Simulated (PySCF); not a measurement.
Ranking problems on computed properties.

All species are isolated and taken at one optimised geometry, non-relativistic unless stated; the electronic structure was computed with PySCF and density fitting.

The conformers computed, where there is a choice (atom-mapped SMILES and torsion angles):
- `[CH:1]#[C:2][P:3]([CH3:4])[CH2:5][CH2:6][CH2:7][OH:8]`: C2–P3–C5–C6 -74°, P3–C5–C6–C7 -179°, C5–C6–C7–O8 63°, H–O8–C7–C6 178°
- `[CH3:1][C@@H:2]([CH2:3][C:4]([F:5])([F:6])[F:7])[C:8](=[O:9])[F:10]`: C1–C2–C3–C4 -159°, C2–C3–C4–F5 -177°, C1–C2–C8–O9 -98°
- `[F:1][C:2]([F:3])([F:4])[CH2:5][O:6][C@@H:7]1[CH2:8][C@H:9]1[Cl:10]`: F1–C2–C5–O6 -43°, C2–C5–O6–C7 -71°, C5–O6–C7–C8 166°
- `[CH3:1][CH2:2][c:3]1[n:4][n:5][cH:6][cH:7][c:8]1[CH3:9]`: C1–C2–C3–N4 0°
- `[CH3:1][c:2]1[cH:3][n:4][cH:5][n:6]1[CH:7]1[CH2:8][CH2:9]1`: C5–N6–C7–C8 -36°
- `[CH3:1][O:2]/[C:3](=[CH:4]/[SiH3:5])[CH2:6][C:7]([NH2:8])=[O:9]`: C1–O2–C3–C4 1°, O2–C3–C6–C7 -86°, C3–C6–C7–N8 63°, H–N8–C7–C6 -176°, H–N8–C7–C6 -8°
- `[CH:1]#[C:2][C@@H:3]([C:4]#[N:5])[CH2:6][CH2:7][NH:8][CH3:9]`: C2–C3–C6–C7 171°, C3–C6–C7–N8 -60°, C6–C7–N8–C9 173°

The conformers of `C=C[Si]1(N)OCCCO1`, `NCC[Si@@H]1CCC(=O)O1` and `[H]/N=C/[C@]1(CC)CO[SiH2]O1` aren't listed.

**Question.** Rank by smallest rotational constant, lowest first (GFN2-xTB).
A. `CP(CCCO)C#C`
B. `CCc1nnccc1C`
C. `Cc1cncn1C1CC1`
D. `CN1CCC1`
E. `FC(F)(F)CO[C@@H]1C[C@H]1Cl`
F. `C[C@@H](CC(F)(F)F)C(=O)F`

**Answer.** E (0.602 GHz), A (0.712 GHz), F (0.764 GHz), B (0.982 GHz), C (1.053 GHz), D (3.599 GHz).

**Question.** Rank by HOMO energy, lowest first (PBE0/pcSseg-1 at GFN2-xTB geometries).
A. `CCc1nnccc1C`
B. `C#CP(C)CCCO`
C. `CC1=CN=CN1C1CC1`
D. `CN1CCC1`
E. `C=C[Si]1(N)OCCCO1`
F. `C(C/C(OC)=C\[SiH3])(=O)N`
G. `NCC[Si@@H]1CCC(=O)O1`

**Answer.** E (-7.46 eV), G (-7.24 eV), F (-6.88 eV), B (-6.70 eV), A (-6.38 eV), C (-6.24 eV), D (-6.05 eV).

**Question.** Rank by dipole moment, highest first (PBE0/pcSseg-1 at GFN2-xTB geometries).
A. `CN1CCC1`
B. `CO/C(=C/[SiH3])CC(N)=O`
C. `Cc1cncn1C1CC1`
D. `C#C[C@@H](C#N)CCNC`
E. `s1c2c(cc1)ccc(C)c2`
F. `FC(F)(F)CO[C@@H]1C[C@H]1Cl`
G. `FC(F)(C[C@@H](C(=O)F)C)F`

**Answer.** B (4.85 D), D (4.62 D), C (4.43 D), G (3.74 D), F (2.49 D), A (0.88 D), E (0.70 D).

**Question.** By how much do the two ends of that ranking differ?

**Answer.** By 4.15 D, between `CO/C(=C/[SiH3])CC(N)=O` and `Cc1ccc2ccsc2c1`.

**Question.** Rank by HOMO–LUMO gap, lowest first (PBE0/pcSseg-1 at GFN2-xTB geometries).
A. `C[C@@H](CC(F)(F)F)C(=O)F`
B. `FC(F)(F)CO[C@@H]1C[C@H]1Cl`
C. `C#CP(C)CCCO`
D. `CN1CCC1`
E. `[H]/N=C/[C@]1(CC)CO[SiH2]O1`
F. `CCc1nnccc1C`
G. `C(/OC)(CC(=O)N)=C\[SiH3]`

**Answer.** F (5.30 eV), G (6.75 eV), C (6.92 eV), E (7.06 eV), D (7.64 eV), B (8.27 eV), A (8.57 eV).

Time and hardware: 12 timed runs behind this (PBE0/pcSseg-1 NMR shielding; inputs of 14 to 20 atoms) needed 24 s to 2.1 min of wall time each (median 42 s), on one thread of various Arm Neoverse and Intel Xeon processors (where recorded). Some hosts were shared with other jobs, which can slow a run.
